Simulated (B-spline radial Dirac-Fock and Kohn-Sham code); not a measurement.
Level of theory: Dirac-Fock (average of configuration) total-energy differences with a finite nucleus, the Breit interaction including its frequency dependence, and self-energy and vacuum-polarisation corrections; a radial atomic solver. Electron correlation is not included.

**Question.** Identify the element and charge state from the binding energies below (tabulated ground configuration; the least bound level is included).

| level | binding energy (eV) |
| --- | --- |
| K | 103420.1 |
| L1 | 22928.6 |
| L3 | 19488.7 |
| M1 | 8794.2 |
| M2 | 8509.3 |
| M3 | 7803.7 |
| M4,5 | 7362.5 |

**Answer.** Rn⁶⁵⁺: Z = 86 with 21 electrons, [Ar] 3d3. The hydrogen-like estimate √(E/Ry) = 87.2 for the K level lies 1.2 above Z (screening lowers it, relativity raises it); the outermost level, at 7362.5 eV, fixes the charge.

**Question.** Identify the element and charge state from the binding energies below (tabulated ground configuration; the least bound level is included).

```csv
level,binding energy (eV)
K,35744.1
L1,7616.4
L2,7302.6
L3,6997.1
M1,3017.2
"M2,3",2875.3
```

**Answer.** I⁴⁰⁺: Z = 53 with 13 electrons, [Ne] 3s2 3p1. The hydrogen-like estimate √(E/Ry) = 51.3 for the K level lies 1.7 below Z (screening lowers it, relativity raises it); the outermost level, at 2875.3 eV, fixes the charge.

**Question.** Identify the element and charge state from the binding energies below (tabulated ground configuration; the least bound level is included).

```
level  binding energy (eV)
   1s              27854.4
   2s               5987.4
2p1/2               5731.6
2p3/2               5550.8
```

**Answer.** Ag³⁷⁺: Z = 47 with 10 electrons, [He] 2s2 2p6. The hydrogen-like estimate √(E/Ry) = 45.2 for the K level lies 1.8 below Z (screening lowers it, relativity raises it); the outermost level, at 5550.8 eV, fixes the charge.

**Question.** An atom or ion in its tabulated ground configuration has these computed binding energies (the last is its least bound level). Which is it?

```tsv
level	binding energy (eV)
1s	98741.4
2s	20461.2
3s	7139.3
3p1/2	6831.2
3d5/2	5612.9
4s	3442.3
4p	3180.3
```

**Answer.** At⁵³⁺: Z = 85 with 32 electrons, [Ar] 3d10 4s2 4p2. The hydrogen-like estimate √(E/Ry) = 85.2 for the K level lies 0.2 above Z (screening lowers it, relativity raises it); the outermost level, at 3180.3 eV, fixes the charge.

**Question.** Identify the element and charge state from the binding energies below (tabulated ground configuration; the least bound level is included).

| level | binding energy (eV) |
| --- | --- |
| 2s | 20761.3 |
| 2p3/2 | 16779.8 |
| 3d3/2 | 4258.2 |
| 3d5/2 | 4106.6 |
| 4s | 2117.4 |
| 4d3/2 | 1516.4 |
| 4f | 1150.2 |

**Answer.** Ac³⁰⁺: Z = 89 with 59 electrons, [Kr] 4d10 4f13.
